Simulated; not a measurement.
All-electron atom: Ir2+ in [Xe] 4f14 5d6 6d1 (not the ground configuration).

Method: Dirac Kohn-Sham, LDA (Slater exchange, Perdew-Wang correlation), spin-unpolarised, spherical densities, point nucleus; open shells fill j = l - 1/2 first; computed with a radial shooting solver on a logarithmic mesh with Libxc functionals.

Energy parts (hartree):
| part | energy |
|---|---|
| total | -17846.2675 |
| kinetic | 20339.0425 |
| electron-nucleus | -44738.6135 |
| Hartree | 6891.1982 |
| exchange-correlation | -337.8946 |

Orbitals (lengths in bohr, moments of r in powers of bohr):
| orbital | occ. | eigenvalue (hartree) | <r> |
|---|---|---|---|
| 1s1/2 | 2 | -2792.365 | 0.01744 |
| 2s1/2 | 2 | -488.9168 | 0.07299 |
| 2p1/2 | 2 | -468.4870 | 0.06019 |
| 2p3/2 | 4 | -408.7306 | 0.06850 |
| 3s1/2 | 2 | -115.0310 | 0.1901 |
| 3p1/2 | 2 | -105.8669 | 0.1802 |
| 3p3/2 | 4 | -92.78575 | 0.1955 |
| 3d3/2 | 4 | -77.44611 | 0.1705 |
| 3d5/2 | 6 | -74.61734 | 0.1752 |
| 4s1/2 | 2 | -25.23459 | 0.4234 |
| 4p1/2 | 2 | -21.37042 | 0.4268 |
| 4p3/2 | 4 | -18.26730 | 0.4608 |
| 4d3/2 | 4 | -11.92465 | 0.4721 |
| 4d5/2 | 6 | -11.34866 | 0.4834 |
| 4f5/2 | 6 | -3.27152 | 0.5311 |
| 4f7/2 | 8 | -3.15667 | 0.5388 |
| 5s1/2 | 2 | -4.51437 | 0.9759 |
| 5p1/2 | 2 | -3.29245 | 1.059 |
| 5p3/2 | 4 | -2.78268 | 1.155 |
| 5d3/2 | 4 | -1.15617 | 1.535 |
| 5d5/2 | 2 | -1.10339 | 1.583 |
| 5f5/2 | 0 | -0.22911 | 5.107 |
| 5f7/2 | 0 | -0.22880 | 5.120 |
| 6s1/2 | 0 | -0.94883 | 2.442 |
| 6p1/2 | 0 | -0.68749 | 2.879 |
| 6p3/2 | 0 | -0.62514 | 3.120 |
| 6d3/2 | 1 | -0.34022 | 4.619 |
| 6d5/2 | 0 | -0.33437 | 4.699 |
| 7d3/2 | 0 | -0.16293 | 8.678 |
| 7d5/2 | 0 | -0.16046 | 8.799 |

The highest occupied level is 6d3/2 at -9.258 eV. The configuration is held as typed, so some empty levels lie below it. Summed over all electrons, <r^2> = 61.46 bohr^2, which gives a Langevin (diamagnetic) susceptibility term of -48.7 x 10^-6 cm^3/mol. The density falls to 0.001 e/bohr^3 at r = 4.68 bohr.

Timing: the calculation behind this took 0.17 s of wall time on one thread (processor not recorded).
